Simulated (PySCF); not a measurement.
Trend along the sixth-period p block: MO molecules

CCSD(T) with double-zeta basis sets in PySCF, for the lowest determinant that a PBE0 search found; no spin–orbit coupling. De refers to high-spin ground-configuration atoms.

```
 M               basis  reference, frozen orbitals  state (unpaired electrons)  Re (Å)  ωe (cm⁻¹)  De (eV)
Tl  cc-pVDZ-PP/cc-pVDZ                      UHF, 5               doublet (π ↑)   2.199        473     2.50
Pb            def2-SVP                      RHF, 5      singlet (closed shell)   1.975        681     4.22
At            def2-SVP                     ROHF, 5               doublet (π ↑)   2.086        522     1.38
```

The shortest bond is that of PbO (1.975 Å), the longest that of TlO (2.199 Å). PbO is bound most strongly (4.22 eV) and AtO least (1.38 eV).

The rows differ in basis set, which adds steps of its own.

The state changes along the series, so neighbouring rows are not always alike in their bonding.

Correlated steps freeze 5 core orbitals. UHF and ROHF references stand side by side, which adds small steps between rows. Correlated levels converge slowly with the basis: in double zeta they bind strong bonds too weakly, by up to about 1 eV, and carry superposition errors of some tenths. Spin–orbit coupling is left out, which matters for elements this heavy, above all for dissociation energies. Where the molecule has an RHF reference, its open-shell atoms are computed with UHF. The CCSD T1 diagnostic is raised in PbO, a sign that a single reference may not be enough there. States were picked by a PBE0 search and need not be the measured ground states.
